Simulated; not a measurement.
Reaction (redistribution): `C[Si](F)(S)Cl` + `N#[C][GeH2][SH]` → `C[Si](F)(Cl)C#N` + `[SH][GeH2][SH]`

Gas-phase electronic energies from the program, PBE0-D4/def2-TZVP geometries. CCSD(T)/CBS is the MP2 limit (def2-TZVPP, def2-QZVPP) plus CCSD(T) − MP2 in def2-TZVPP, frozen cores. DFT in def2-TZVPP. B3LYP here is the variant with VWN-RPA as its local correlation; programs differ in this. HSE06 is defined as in plane-wave codes. For Ge outer-core shells are correlated without core-valence functions, which leaves a few kJ/mol of doubt a bond. Scalar relativity is left out up to krypton. Each species was taken in one conformer, which may not be the lowest.

`C[Si](F)(S)Cl`:

Z-matrix (Å, degrees):
```
C
Si 1 1.843
H 1 1.091 2 110.5
H 1 1.092 2 110.0 3 120.2
H 1 1.093 2 110.4 3 -120.2
F 2 1.593 1 107.8 3 -177.4
S 2 2.117 1 114.8 3 59.6
Cl 2 2.040 1 111.2 3 -59.8
H 7 1.346 2 93.1 1 55.6
```

`N#[C][GeH2][SH]`:

Cartesian coordinates in Å:
```
N -0.165 -2.664 -0.130
C -0.056 -1.548 0.131
Ge 0.143 0.327 0.535
S -0.933 1.518 -0.978
H 1.647 0.605 0.539
H -0.533 0.584 1.880
H -0.102 1.177 -1.978
```

`C[Si](F)(Cl)C#N`:

Cartesian coordinates in Å:
```
C -0.951 -0.012 0.845
Si 0.361 -0.465 -0.352
F 1.403 -1.470 0.289
Cl -0.381 -1.297 -2.044
C 1.332 1.020 -0.859
N 1.901 1.978 -1.152
H -0.508 0.434 1.738
H -1.638 0.710 0.398
H -1.519 -0.897 1.138
```

`[SH][GeH2][SH]`:

```xyz
7

S     1.249   -1.494   -0.508
Ge    0.151    0.068    0.626
S    -0.235    1.926   -0.529
H     0.179   -1.863   -1.230
H    -1.186   -0.508    1.113
H     1.082    0.479    1.770
H    -1.240    1.391   -1.242
```

| level | ΔE (kJ/mol) | difference from CCSD(T)/CBS |
| --- | --- | --- |
| LDA (SPW92) | 1.2 | -0.4 |
| PBE-D4 | -0.7 | -2.3 |
| revPBE-D4 | 0.2 | -1.4 |
| r2SCAN-D4 | -1.1 | -2.7 |
| B97M-V | -1.9 | -3.5 |
| PBE0-D4 | 0.5 | -1.1 |
| B3LYP-D4 | -2.3 | -3.9 |
| r2SCANh-D4 | -0.6 | -2.2 |
| r2SCAN0-D4 | 0.1 | -1.5 |
| HSE06-D4 | 0.2 | -1.4 |
| BHLYP-D4 | -0.9 | -2.5 |
| CAM-B3LYP-D4 | 0.4 | -1.2 |
| ωB97X-V | 3.1 | 1.5 |
| ωB97M-V | 2.1 | 0.5 |
| B2PLYP | -1.3 | -2.9 |
| PBE-QIDH | 2.2 | 0.6 |
| PBE | -1.6 | -3.2 |
| revPBE | -2.5 | -4.1 |
| BLYP | -5.7 | -7.3 |
| r2SCAN | -1.2 | -2.8 |
| PBE0 | -0.2 | -1.8 |
| B3LYP | -3.9 | -5.5 |
| r2SCANh | -0.7 | -2.3 |
| r2SCAN0 | -0.1 | -1.7 |
| HSE06 | -0.4 | -2.0 |
| BHLYP | -2.2 | -3.8 |
| LC-ωPBE | 5.3 | 3.7 |
| RPA@PBE/def2-TZVPP | 1.5 | -0.1 |
| CCSD/def2-SVP | -1.6 | -3.2 |
| CCSD(T)/def2-SVP | -1.8 | -3.4 |
| HF/def2-TZVPP | -1.6 | -3.2 |
| MP2/def2-TZVPP | 2.9 | 1.3 |
| SCS-MP2/def2-TZVPP | 1.7 | 0.1 |
| CCSD/def2-TZVPP | 2.1 | 0.5 |
| CCSD(T)/def2-TZVPP | 2.4 | 0.8 |
| HF/def2-QZVPP | -2.4 | -4.0 |
| MP2/def2-QZVPP | 2.2 | 0.6 |
| SCS-MP2/def2-QZVPP | 1.1 | -0.5 |
| HF/CBS(def2) | -2.6 | -4.2 |
| MP2/CBS(def2) | 2.1 | 0.5 |
| CCSD(T)/CBS | 1.6 | 0 |

Largest T1 diagnostic among the species: 0.012.

At CCSD(T), def2-SVP lies −3.4 kJ/mol from the extrapolated value and def2-TZVPP +0.8 kJ/mol. Leaving LDA and LC-ωPBE aside and taking each functional with its dispersion term where it has one, the values, not all of them listed here, spread over 6.5 kJ/mol, from BLYP-D4 to ωB97X-V. In def2-TZVPP, CCSD(T) changes the Hartree–Fock value by +4.0 kJ/mol (the triples alone add +0.3 kJ/mol) and MP2 changes it by +4.5 kJ/mol.

CCSD(T)/CBS has its own doubt, a few kJ/mol and more with outer-core shells, so smaller differences from it don't rank the levels.

Wall-clock times of runs on species here (7 to 9 atoms): LC-wPBE/def2-TZVPP single point (3 runs), 1.5 to 3.7 s each on 2 to 4 threads; PBE0-D4/def2-TZVPP single point (4 runs), 1.8 to 7 s each on 2 to 4 threads; r2SCAN-D4/def2-TZVPP single point (4 runs), 2.6 to 8.1 s each on 2 to 4 threads; r2SCANh-D4/def2-TZVPP single point (4 runs), 3 to 9.5 s each on 2 to 4 threads; MP2/def2-QZVPP single point (4 runs), 7 to 30 s each on 2 to 4 threads, plus one NVIDIA H100 GPU for one of the runs; PBE0-D4/def2-TZVP vibrational analysis (4 runs), 44 s to 3.5 min each on 2 to 4 threads, plus one NVIDIA H100 GPU for one of the runs. They ran on various AMD EPYC, Arm Neoverse and Intel Xeon processors (where recorded). Some hosts and some GPUs were shared, so the times are rough. The program was a development build.
